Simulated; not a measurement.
Pu57+, configuration [Kr] 4d1.

Method: scalar-relativistic Kohn-Sham, LDA (Slater exchange, Perdew-Wang correlation), spin-polarised, spherical densities, finite nucleus; open shells are filled with parallel spins first (spin-orbit coupling, left out, can overturn this in heavy ions); Fermi nuclear charge, rms radius 5.8948 fm; computed with a radial shooting solver on a logarithmic mesh with Libxc functionals.

Energy parts (hartree):
part                       energy
total                 -26973.0941
kinetic                32409.2068
electron-nucleus      -63883.9139
Hartree                 4845.7268
exchange-correlation    -344.1139

Orbitals (lengths in bohr, moments of r in powers of bohr; r(max) is where P^2 peaks; r(90%) holds 90 % of the orbital's charge):
orbital	occ.	eigenvalue (hartree)	<r>	r(max)	<r^2>	r(90%)
1s up	1	-4605.146	0.01323	0.007825	0.0002467	0.0246
1s down	1	-4605.143	0.01323	0.007825	0.0002467	0.0246
2s up	1	-964.1771	0.05548	0.04675	0.003666	0.0867
2s down	1	-964.1178	0.05548	0.04675	0.003666	0.0867
2p up	3	-816.5957	0.05194	0.04015	0.003309	0.0850
2p down	3	-816.5432	0.05194	0.04015	0.003308	0.0850
3s up	1	-328.7004	0.1415	0.1317	0.02292	0.208
3s down	1	-328.6580	0.1415	0.1317	0.02292	0.207
3p up	3	-287.5488	0.1454	0.1345	0.02450	0.217
3p down	3	-287.5027	0.1454	0.1345	0.02450	0.217
3d up	5	-254.0929	0.1318	0.1096	0.02018	0.203
3d down	5	-254.0360	0.1317	0.1096	0.02018	0.203
4s up	1	-155.5507	0.2829	0.2792	0.09011	0.400
4s down	1	-155.3971	0.2829	0.2791	0.09012	0.400
4p up	3	-140.3503	0.2966	0.2936	0.09966	0.423
4p down	3	-140.1990	0.2966	0.2936	0.09969	0.423
4d up	1	-127.0552	0.2935	0.2875	0.09855	0.427
4d down	0	-126.9033	0.2935	0.2875	0.09858	0.427
5s up	0	-90.18550	0.4792	0.4954	0.2569	0.665
5s down	0	-90.10608	0.4795	0.4956	0.2572	0.665
5p up	0	-83.15103	0.5027	0.5223	0.2839	0.700
5p down	0	-83.07891	0.5030	0.5226	0.2842	0.701

The highest occupied level is 4d up at -3457.3 eV. Summed over all electrons, <r^2> = 1.299 bohr^2, which gives a Langevin (diamagnetic) susceptibility term of -1.03 x 10^-6 cm^3/mol. The density falls to 0.001 e/bohr^3 at r = 0.79 bohr. The spin density at the nucleus is -49.41 e/bohr^3 (1s -7.00, 2s -30.92, 3s -12.61, 4s 1.13).

Cost: the calculation behind this took 0.25 s on one thread (processor not recorded).
